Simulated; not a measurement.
Results at the PBE0-D4/def2-TZVP geometry: LUMO energy (PBE/def2-TZVPP) -2.59 eV; HOMO–LUMO gap (PBE/def2-TZVPP) 3.70 eV; LUMO energy (PBE0/def2-TZVPP) -1.47 eV.

Task: Which molecule gave them?
A. `FB1CC=N1`
B. `C=C=C=O`
C. `F/C=C1/BN1`
D. `C/C=N/C`

Result: A. The others give `F/C=C1/BN1`: -1.58, 3.50, -0.60; `C=C=C=O`: -3.68, 1.92, -2.75; `C/C=N/C`: -0.99, 4.72, 0.15.

Wall times of runs on species here: PBE0-D4/def2-TZVP vibrational analysis (4 runs), 38 s to 2.5 min each. They ran on 2 threads of various AMD EPYC, Arm Neoverse and Intel Xeon processors. Shared hosts; development build.
